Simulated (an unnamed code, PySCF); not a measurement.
CHO, charge +1, singlet, at a GFN2-xTB geometry (a state made from the parent by changing its charge). Base run: CASSCF(4,4)/STO-3G (PySCF).

The PySCF input:
```python
from pyscf import gto, scf, mcscf
import numpy

mol = gto.M(
    atom='''
C    -0.000000   -0.000000   -0.508460
O     0.000000    0.000000    0.582126
H    -0.000000   -0.000000   -1.606252
''',
    basis='sto-3g',
    charge=1,
    spin=0,
    verbose=4,
)

mf = scf.RHF(mol)
mf.kernel()
mc = mcscf.CASSCF(mf, 4, 4)
mc.fix_spin_(ss=0.0)
mc.kernel()
occ = numpy.linalg.eigvalsh(mc.fcisolver.make_rdm1(mc.ci, mc.ncas, mc.nelecas))[::-1]
ss = mc.fcisolver.spin_square(mc.ci, mc.ncas, mc.nelecas)[0]
print('natural occupations', occ.round(4), ' <S^2>', round(ss, 4))
```

Programs used: unnamed code, PySCF; a row that names a program was run with it.

Variants of this job, named by their change:

```json
[
 {"change": "base", "ΔE vs base (kcal/mol)": "0.000", "natural occupations": "1.93 1.93 0.07 0.07", "<S^2> of the state": "0.00"},
 {"change": "state_average = 2 states", "ΔE vs base (kcal/mol)": "0.065", "natural occupations": "-", "<S^2> of the state": "-"},
 {"change": "orbitals = fixed (CASCI); correction = SC-NEVPT2", "ΔE vs base (kcal/mol)": "-31.74", "natural occupations": "1.93 1.93 0.07 0.07", "<S^2> of the state": "0.00"},
 {"change": "code = unnamed; correction = SC-NEVPT2, all electrons", "ΔE vs base (kcal/mol)": "-31.68", "natural occupations": "-", "<S^2> of the state": "-"},
 {"change": "active space = 2 electrons, 4 orbitals", "ΔE vs base (kcal/mol)": "…", "natural occupations": "…", "<S^2> of the state": "0.00"},
 {"change": "solver = newton", "ΔE vs base (kcal/mol)": "0.000", "natural occupations": "1.93 1.93 0.07 0.07", "<S^2> of the state": "0.00"},
 {"change": "conv_tol = 1e-5", "ΔE vs base (kcal/mol)": "0.000", "natural occupations": "1.93 1.93 0.07 0.07", "<S^2> of the state": "0.00"},
 {"change": "correction = SC-NEVPT2", "ΔE vs base (kcal/mol)": "-31.68", "natural occupations": "1.93 1.93 0.07 0.07", "<S^2> of the state": "0.00"},
 {"change": "code = unnamed", "ΔE vs base (kcal/mol)": "0.001", "natural occupations": "-", "<S^2> of the state": "-"},
 {"change": "active space = 4 electrons, 5 orbitals", "ΔE vs base (kcal/mol)": "-0.534", "natural occupations": "1.93 1.93 0.07 0.07 0.00", "<S^2> of the state": "0.00"},
 {"change": "active space = 10 electrons, 8 orbitals", "ΔE vs base (kcal/mol)": "…", "natural occupations": "…", "<S^2> of the state": "0.00"}
]
```

Task: Fill in the missing entries.

Result: 
- active space = 2 electrons, 4 orbitals, ΔE vs base (kcal/mol): 37.73
- active space = 2 electrons, 4 orbitals, natural occupations: 1.93 0.06 0.00 0.00
- active space = 10 electrons, 8 orbitals, ΔE vs base (kcal/mol): -29.65
- active space = 10 electrons, 8 orbitals, natural occupations: 2.00 1.99 1.98 1.94 1.94 0.07 0.07 0.02

Active orbitals are taken around the Fermi level unless the row says otherwise; CASSCF can end in different local minima, and two programs can end on different orbitals. State-averaged rows give the lowest state.
